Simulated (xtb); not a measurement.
Input for xtb:
```
$ xtb mol.xyz --gfn 2 --chrg -1 --uhf 1 --gbsa thf --json

# file mol.xyz
13

C     -0.61420000     1.11590000     0.56410000
C     -0.09010000     0.02020000    -0.36040000
C      1.35060000    -0.34120000    -0.00900000
N     -0.92020000    -1.16670000    -0.18850000
H      0.00310000     2.00670000     0.48570000
H     -0.60020000     0.76100000     1.59070000
H     -1.63700000     1.37810000     0.30330000
H     -0.11220000     0.39990000    -1.40170000
H      1.72360000    -1.11430000    -0.67700000
H      1.39180000    -0.71630000     1.00970000
H      1.99300000     0.53090000    -0.09460000
H     -0.60270000    -1.91270000    -0.79820000
H     -1.88540000    -0.96140000    -0.42410000
```

Question: What does this run give for the partial charges in atom order, total energy?

Answer: 
| Property | Result |
|---|---|
| partial charges in atom order | C1 -0.07, C2 0.15, C3 -0.07, N4 -0.49, H5 -0.08, H6 -0.02, H7 -0.03, H8 -0.17, H9 -0.03, H10 -0.02, H11 -0.08, H12 -0.05, H13 -0.05 |
| total energy | -13.8265 Eh |

The extra electron sits in an orbital at +3.9 eV, so it isn't bound. Only the small basis of GFN2-xTB keeps it on the molecule (isopropylamine), and these charges and this energy don't describe a stable anion.
